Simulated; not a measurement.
Results of a calculation; reference values are marked as such.
Fr84+, configuration [He] 2s1. Level of theory: non-relativistic Kohn-Sham, PBE, spin-polarised, spherical densities, point nucleus; open shells are filled with parallel spins first (spin-orbit coupling, left out, can overturn this in heavy ions); relativity is left out, which matters for an element this heavy (a radial shooting solver on a logarithmic mesh with Libxc functionals).

Radial electron density D(r) = 4 pi r^2 rho(r):

| r (bohr) | D(r) (e/bohr) | spin D(r) |
|---|---|---|
| 0.0009887 | 4.564 | 0.262 |
| 0.001106 | 5.594 | 0.321 |
| 0.001227 | 6.743 | 0.387 |
| 0.001362 | 8.110 | 0.465 |
| 0.001523 | 9.865 | 0.565 |
| 0.00169 | 11.80 | 0.676 |
| 0.00189 | 14.25 | 0.815 |
| 0.002097 | 16.93 | 0.966 |
| 0.002346 | 20.28 | 1.16 |
| 0.002603 | 23.87 | 1.36 |
| 0.002888 | 27.96 | 1.58 |
| 0.00323 | 32.95 | 1.86 |
| 0.003585 | 38.13 | 2.14 |
| 0.004009 | 44.29 | 2.47 |
| 0.004449 | 50.50 | 2.79 |
| 0.004976 | 57.61 | 3.15 |
| 0.005521 | 64.46 | 3.48 |
| 0.006127 | 71.38 | 3.79 |
| 0.006853 | 78.62 | 4.08 |
| 0.007604 | 84.83 | 4.28 |
| 0.008505 | 90.56 | 4.39 |
| 0.009437 | 94.62 | 4.37 |
| 0.01056 | 97.17 | 4.18 |
| 0.01171 | 97.51 | 3.84 |
| 0.013 | 95.64 | 3.33 |
| 0.01454 | 91.04 | 2.62 |
| 0.01613 | 84.46 | 1.87 |
| 0.01804 | 75.25 | 1.05 |
| 0.02002 | 65.28 | 0.405 |
| 0.02239 | 53.84 | 0.0210 |
| 0.02484 | 43.46 | 0.120 |
| 0.02757 | 34.12 | 0.805 |
| 0.03083 | 25.99 | 2.30 |
| 0.03421 | 20.66 | 4.39 |
| 0.03827 | 17.33 | 7.23 |
| 0.04246 | 16.16 | 10.1 |
| 0.0475 | 16.24 | 13.1 |
| 0.0527 | 16.76 | 15.2 |
| 0.05848 | 16.99 | 16.3 |
| 0.06541 | 16.34 | 16.1 |
| 0.07258 | 14.74 | 14.6 |
| 0.08118 | 12.11 | 12.1 |
| 0.09007 | 9.237 | 9.23 |
| 0.1007 | 6.225 | 6.22 |
| 0.1118 | 3.886 | 3.89 |
| 0.124 | 2.173 | 2.17 |
| 0.1387 | 1.015 | 1.01 |
| 0.154 | 0.4359 | 0.436 |
| 0.1722 | 0.1488 | 0.149 |
| 0.1911 | 0.04634 | 0.0463 |
| 0.2137 | 0.01078 | 0.0108 |
| 0.2371 | 0.002262 | 0.00226 |
| 0.2631 | 0.0003804 | 0.000380 |

D(r) has 2 maxima, at r = 0.0113, 0.0575 bohr, and minima at 0.0442 bohr, inside which lie 2.11 electrons.

Time and hardware: the run behind this took 0.04 s (wall time) on one thread (processor not recorded).
